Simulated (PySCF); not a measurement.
C3H13NO2Si3.
SMILES with atom numbers: `[CH3:1][N:2]([CH3:3])[C:4](=[O:5])[SiH2:6][O:7][SiH2:8][SiH3:9]` (hydrogens: H10, H11, H12 on C1; H13, H14, H15 on C3; H16, H17 on Si6; H18, H19 on Si8; H20, H21, H22 on Si9)

Cartesian coordinates in Å at the PBE0-D3(BJ)/def2-SVP level; atoms count from 1:
```xyz
22
C3H13NO2Si3 angstrom
C     -3.631   -0.891   -0.356
N     -2.297   -0.395   -0.121
C     -2.066    1.011   -0.325
C     -1.335   -1.255    0.288
O     -1.524   -2.453    0.475
Si     0.498   -0.918    0.683
O      1.046    0.649    0.488
Si     2.454    1.535    0.356
Si     4.158    0.219   -0.589
H     -3.936   -0.712   -1.401
H     -3.636   -1.969   -0.154
H     -4.357   -0.390    0.307
H     -1.023    1.262   -0.096
H     -2.276    1.297   -1.371
H     -2.722    1.614    0.327
H      1.272   -1.810   -0.227
H      0.674   -1.332    2.101
H      2.170    2.724   -0.502
H      2.874    2.023    1.706
H      3.765   -0.236   -1.959
H      5.418    1.019   -0.683
H      4.410   -0.984    0.263
```

Theory: TDDFT wB97X-D/def2-SVPD, vertical, gas phase, core orbitals frozen in the response (PySCF 2.14.0, density-fitted response routines).

Transition dipole moments from the ground state, in atomic units and in the frame of the coordinates above (overall signs are arbitrary), for the states with f of 0.002 or more among the lowest 7:

```tsv
state	E (eV)	μx	μy	μz
S1	5.013	-0.036	0.020	0.153
S2	6.293	-0.864	0.449	-0.271
S3	6.415	-0.115	0.515	-0.066
S4	6.848	0.052	-0.413	0.133
S5	6.940	0.030	0.043	-0.275
S6	7.224	-0.119	0.194	-0.013
S7	7.291	0.006	0.004	-0.316
```

**Question.** What oscillator strength does each state have?

**Answer.** f = (2/3) ΔE |μ|² with ΔE in hartree (27.2114 eV).

```json
{"state": "S1", "|μ|² (au)": "0.025", "|μ| (D)": "0.40", "f": "0.003"}
{"state": "S2", "|μ|² (au)": "1.020", "|μ| (D)": "2.57", "f": "0.157"}
{"state": "S3", "|μ|² (au)": "0.283", "|μ| (D)": "1.35", "f": "0.044"}
{"state": "S4", "|μ|² (au)": "0.191", "|μ| (D)": "1.11", "f": "0.032"}
{"state": "S5", "|μ|² (au)": "0.079", "|μ| (D)": "0.71", "f": "0.013"}
{"state": "S6", "|μ|² (au)": "0.052", "|μ| (D)": "0.58", "f": "0.009"}
{"state": "S7", "|μ|² (au)": "0.100", "|μ| (D)": "0.80", "f": "0.018"}
```

**Question.** Which bond between heavy atoms lies closest to the direction of the S2 transition dipole?

**Answer.** N2–C4, at 14° from it; next C4–Si6 at 37°.

**Question.** What angle do the transition dipoles of S2 and S7 make?

**Answer.** |cos θ| = |μa·μb| / (|μa| |μb|) = 0.26, so θ ≈ 75° (taken between 0 and 90°, since the signs are arbitrary).

**Question.** How is the summed strength of these states shared among x, y and z?

**Answer.** (2/3) Σ ΔE μα² gives 0.120 for x, 0.108 for y and 0.049 for z, 0.277 in all.

**Question.** What peak molar absorption coefficient would the strongest computed level give as a lone Gaussian band 0.4 eV wide at half height?

**Answer.** ε(max) = 2.175×10⁸ f / FWHM, with the width in cm⁻¹. S2: 2.175×10⁸ × 0.1573 / 3226 ≈ 11000 L mol⁻¹ cm⁻¹.

All these states lie below the vertical ionisation energy of 9.09 eV (ΔSCF).

Time: 9.2 min wall; peak memory 1.5 GiB. Hardware: an Arm Neoverse V2 with one thread, on a shared host.

One conformer stands for the species.
